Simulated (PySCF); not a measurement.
Ground-state electric properties of a mixed set of molecules.

All values: PBE0/def2-SVPD (PySCF) at GFN2-xTB geometries, gas phase, one conformer each. Core orbitals are frozen in the response; Δα² is half the sum of the squared differences of the principal polarisabilities.

(1) Rank by dipole moment, lowest first.
A. `[CH:1]#[C:2][CH2:3]/[CH:4]=[N:5]\[SiH3:6]` with C2–C3–C4–N5 -131°
B. `CC#C/C=N\[SiH3]`
C. `C[Si@@H]1C[C@H]1C#N`
D. `[CH3:1]/[CH:2]=[CH:3]/[SiH2:4][C:5]#[N:6]` with C2–C3–Si4–C5 112°
E. `[N:1]#[C:2][CH2:3][SiH:4]1[CH2:5][CH2:6]1` with C2–C3–Si4–C5 -168°
F. `C1(=C)CC=N[SiH2]1`

(2) Rank by HOMO energy, lowest first.
A. `C[Si@@H]1C[C@@H]1C#N`
B. `CC#C/C=N\[SiH3]`
C. `C/C=C/[SiH2]C#N`

## Answers

(1) A (1.47 D), F (2.26 D), B (3.14 D), E (4.07 D), D (4.63 D), C (5.67 D).

(2) C (-8.14 eV), A (-7.29 eV), B (-7.08 eV).

All values together:

```
              SMILES  formula  μ (D)  HOMO (eV)  LUMO (eV)  α (Å³)  Δα (Å³)  electrons  α per electron (Å³)
     CC#C/C=N\[SiH3]  C4H7NSi   3.14      -7.08      -1.52   12.72     8.25         52                0.245
     C/C=C/[SiH2]C#N  C4H7NSi   4.63      -8.14      -0.82   11.72     5.40         52                0.225
     C#CC/C=N\[SiH3]  C4H7NSi   1.47      -6.97      -0.82   12.11     6.98         52                0.233
     C=C1CC=N[SiH2]1  C4H7NSi   2.26      -6.99      -0.64   11.29     4.57         52                0.217
C[Si@@H]1C[C@@H]1C#N  C4H7NSi   4.69      -7.29      -0.20   11.40     3.79         52                0.219
 C[Si@@H]1C[C@H]1C#N  C4H7NSi   5.67      -7.29      -0.17   11.52     5.29         52                0.222
       N#CC[SiH]1CC1  C4H7NSi   4.07      -7.24       0.07   11.38     5.39         52                0.219
   [SiH3]/N=C/C1=CC1  C4H7NSi   1.89      -7.11      -1.95   13.07     9.84         52                0.251
```

Conformers: `[CH3:1]/[CH:2]=[CH:3]/[SiH2:4][C:5]#[N:6]` with C2–C3–Si4–C5 112°; `[CH:1]#[C:2][CH2:3]/[CH:4]=[N:5]\[SiH3:6]` with C2–C3–C4–N5 -131°; `[N:1]#[C:2][CH2:3][SiH:4]1[CH2:5][CH2:6]1` with C2–C3–Si4–C5 -168°; `[SiH3:1]/[N:2]=[CH:3]/[C:4]1=[CH:5][CH2:6]1` with N2–C3–C4–C5 -176°.

Time and hardware: 8 timed runs behind this (TDDFT PBE0/def2-SVPD; inputs of 13 atoms) took 20 to 51 s of wall time each (median 32 s), on one thread of Arm Neoverse N1 or Arm Neoverse V2. The hosts were shared with other jobs.
